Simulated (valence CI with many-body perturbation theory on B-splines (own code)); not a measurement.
**Energy levels of Rn47+**

Method: relativistic CI+MBPT: three valence electrons over a frozen Dirac-Fock core [Kr], radial functions for each j: 7 s, 7 p, 8 d, 6 f, 4 g, 1 h, with the one-electron correlation potential Σ1 (screened to all orders), the two-electron term Σ2, the three-electron term Σ3, Breit, model QED; selected single and double excitations, second order for the rest, scaled by the run's own slope (own B-spline code, finite nucleus).

The last digits are not significant, and no measured levels were compared; by estimate large intervals hold to a few tenths of a per cent, small ones and those within an open d or f shell to about a per cent. Only levels of the ground parity were solved; by the run's estimate the other parity begins above the list, which can be wrong where configurations are misplaced.

Levels 1 to 19 of 19, with energies above the lowest level, (4d3/2^3) J=3/2. "Leading %" is the weight of the configuration and term that name the level; weights of strongly mixed levels are sums over their largest components and can fall short, so below about 35 % the name and the second component can differ from the true leading terms, or belong to a minority configuration. In the jj column 3d3/2^4 stands for four electrons in 3d with j = 3/2. Lifetimes count E1, E2, E3, M1 and M2 decay at the calculated energies, and are blank where another channel may lead or the interval is too uncertain; long ones can be off by a factor of two.

```
No.  Configuration  Term     J  E (cm⁻¹)  Leading %  Lifetime             Leading jj
  1            4d3    4F   3/2         0         43                   4d3/2^3 (99 %)
  2            4d3    4F   5/2    299560         81   1.62 μs   4d3/2^2 4d5/2 (99 %)
  3            4d3    4P   3/2    321560         38   2.07 μs   4d3/2^2 4d5/2 (99 %)
  4            4d3    2G   7/2    341030         50    855 μs   4d3/2^2 4d5/2 (98 %)
  5            4d3    2H   9/2    341230         48    3820 s  4d3/2^2 4d5/2 (100 %)
  6            4d3    4P   1/2    343040         57   5.50 μs  4d3/2^2 4d5/2 (100 %)
  7            4d3    2D   5/2    432680         47   18.2 μs   4d3/2^2 4d5/2 (97 %)
  8            4d3    4F   7/2    633930         69    919 ns   4d3/2 4d5/2^2 (99 %)
  9            4d3    4F   9/2    654110         49   1.57 μs   4d3/2 4d5/2^2 (99 %)
 10            4d3    4P   3/2    670220         40    807 ns  4d3/2 4d5/2^2 (100 %)
 11            4d3    2P   1/2    682110         57   1.22 μs  4d3/2 4d5/2^2 (100 %)
 12            4d3    4P   5/2    684950         44   1.47 μs   4d3/2 4d5/2^2 (98 %)
 13            4d3    2H  11/2    691480        100   3.98 μs  4d3/2 4d5/2^2 (100 %)
 14            4d3    2D   5/2    721990         43   2.48 μs   4d3/2 4d5/2^2 (99 %)
 15            4d3    2F   7/2    723550         77   3.12 μs   4d3/2 4d5/2^2 (99 %)
 16            4d3    2D   3/2    800610         82   1.66 μs   4d3/2 4d5/2^2 (98 %)
 17            4d3    2G   9/2    987680         49    793 ns         4d5/2^3 (99 %)
 18            4d3    2P   3/2   1037500         43    757 ns         4d5/2^3 (98 %)
 19            4d3    2D   5/2   1077300         59    644 ns         4d5/2^3 (98 %)
```

The ionisation energy to 4d2 3F_2 of the next ion comes out as 2536.1 eV (NIST: 2535 ± 4 eV (theoretical)). All 19 levels together are meant to be complete up to 1120400 cm⁻¹.

Timing: the calculation behind this took 39 s of wall time on one thread of Arm Neoverse V1. The host was shared with other jobs, which can slow a run.
